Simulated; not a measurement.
Reaction (cleavage of the P–Si bond): `C#C[SiH2][PH][AlH2]` + `C[SiH2]N` → `C[SiH2]N[PH][AlH2]` + `C#C[SiH3]`

Computed with an electronic-structure code on PBE0-D4/def2-TZVP structures; ΔE is electronic, products minus reactants. CCSD(T)/CBS is the MP2 limit (def2-TZVPP, def2-QZVPP) plus CCSD(T) − MP2 in def2-TZVPP, frozen cores. Functionals use def2-TZVPP. B3LYP here is the variant with VWN-RPA as its local correlation; programs differ in this. Each species was taken in one conformer, which may not be the lowest.

Is it downhill or uphill in electronic energy at CCSD(T)/CBS, and by how much? (An estimate is asked.)

Computed: Uphill: ΔE = +24.9 kcal/mol.

What do these levels give: r2SCANh-D4, ωB97X-V, ωB97M-V, PBE-QIDH, revPBE, B3LYP, r2SCANh, CCSD(T)/def2-SVP, HF/def2-QZVPP, MP2/def2-QZVPP, SCS-MP2/def2-QZVPP, HF/CBS(def2)? (Best estimate.)

The program gave: r2SCANh-D4 27.5, ωB97X-V 23.8, ωB97M-V 24.9, PBE-QIDH 27.1, revPBE 25.0, B3LYP 19.7, r2SCANh 27.4, CCSD(T)/def2-SVP 21.5, HF/def2-QZVPP 15.5, MP2/def2-QZVPP 26.2, SCS-MP2/def2-QZVPP 23.0, HF/CBS(def2) 15.4 kcal/mol.

Largest T1 diagnostic among the species: 0.014.

The D4 term adds +1.6 kcal/mol with B3LYP and +0.7 kcal/mol with PBE0; it sums over pairs of atoms, weighted by their polarisabilities, and B3LYP, whose exchange is more repulsive, gets the larger term. In def2-TZVPP, CCSD(T) changes the Hartree–Fock value by +8.6 kcal/mol (the triples alone add +1.6 kcal/mol) and MP2 changes it by +10.2 kcal/mol. At CCSD(T), def2-SVP lies −3.5 kcal/mol from the extrapolated value and def2-TZVPP −0.6 kcal/mol.

Wall-clock times of runs on species here (7 to 14 atoms): CCSD(T)/def2-SVP single point (4 runs), 0.6 to 8.5 s each; wB97X-V/def2-TZVPP single point (4 runs), 2.5 to 13 s each; MP2/def2-QZVPP single point (4 runs), 4.9 to 40 s each; PBE0-D4/def2-TZVP vibrational analysis (4 runs), 29 s to 4.6 min each. They ran on 2 to 4 threads of Arm Neoverse V1 (where recorded). Some hosts were shared, so the times are rough. The program was a development build.
